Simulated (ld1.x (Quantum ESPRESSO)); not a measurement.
Pseudopotential generation for rhenium: ultrasoft, PBE, scalar-relativistic.

ld1.x (Quantum ESPRESSO) 7.5 input, shortened:

```
&input
   title='Re', zed=75., rel=1, dft='PBE', iswitch=3,
   config='[Xe] 4f14 5d5 6s1.5 6p0.5'
 /
 &inputp
   pseudotype=3, tm=.true., lloc=-2, rcloc=1.65,
   nlcc=.false.,
   which_augfun='PSQ', rmatch_augfun_nc=.true.
 /
6
5S  1  0   2.00   0.00  1.35  1.65  0.0
6S  2  0   1.50   0.00  1.35  1.65  0.0
5P  2  1   6.00   0.00  1.90  2.10  0.0
6P  3  1   0.50   0.00  1.90  2.10  0.0
5D  3  2   5.00   0.00  1.10  1.50  0.0
5D  3  2   0.00   2.75  1.10  1.50  0.0
 &test
   configts(1)='5s2 5p6 5d5 6s1.5 6p0.5'
 /
```

All-electron outer shells of the reference configuration (PBE, scalar-relativistic, ld1.x):

| shell | level (eV) | outermost node (bohr) | outermost maximum (bohr) |
| --- | --- | --- | --- |
| 4d | -256.21 | 0.21 | 0.44 |
| 5s | -86.13 | 0.52 | 0.93 |
| 5p | -47.90 | 0.56 | 1.06 |
| 4f | -43.19 | – | 0.41 |
| 6s | -6.54 | 1.24 | 2.54 |
| 5d | -6.17 | 0.62 | 1.41 |
| 6p | -1.75 | 1.48 | 3.56 |

What the tests gave:

```json
{"Configuration tests": "test run stopped at test 1 of 7 (negative rho)", "Lowest eigenvalue of the overlap operator": "-0.16 (d channel); it is negative, so in a basis up to 400 Ry S is not positive definite and the file is unfit for use", "Density cutoff estimated by the generator": "318 Ry"}
```

The ghost test of this file was not conclusive. Its overlap operator is not positive definite in a basis up to 400 Ry (lowest eigenvalue d -0.16), so the file is unfit for use: the generalised eigenproblem breaks down once the basis is large enough, and its test numbers describe a broken file.

Generation and tests took about 0.97 s on one core of a shared server CPU.
